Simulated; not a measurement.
C$_{2}$H$_{5}$BOS (`C=CSBO`) at its PBE0-D4/def2-TZVP geometry, where that method's forces vanish. Charge 0, multiplicity 1.

```xyz
10

C     0.0491   -0.6467   -1.5218
C    -1.0966   -0.4957   -0.8701
S    -1.4159    0.1565    0.7308
B     0.1157    0.6642    1.5180
O     1.3428    0.5581    0.9541
H     0.0337   -1.0762   -2.5171
H     1.0036   -0.3602   -1.1058
H    -2.0302   -0.8004   -1.3342
H    -0.0415    1.1183    2.6163
H     2.0394    0.8822    1.5298
```

Task: What forces (eV/Å) does r2SCAN-D4/def2-TZVPP give on these atoms? (An estimate is asked.)

Result: the program gave:
```
C1   0.243 -0.020 -0.111
C2  -0.191 -0.027 -0.012
S3  -0.071  0.019  0.062
B4  -0.118  0.061  0.171
O5   0.149 -0.030 -0.109
H6  -0.006  0.005  0.014
H7  -0.029 -0.012 -0.020
H8  -0.004  0.002  0.004
H9   0.009 -0.008 -0.022
H10  0.018  0.012  0.022
```

Wall-clock times of runs on this molecule (10 atoms): PBE0-D4/def2-TZVPP single point, 2.6 s; PBE0-D4/def2-TZVP relaxation, 24 s. They ran on 4 threads of Arm Neoverse V1. The hosts were shared, so the times are rough. The program was a development build.
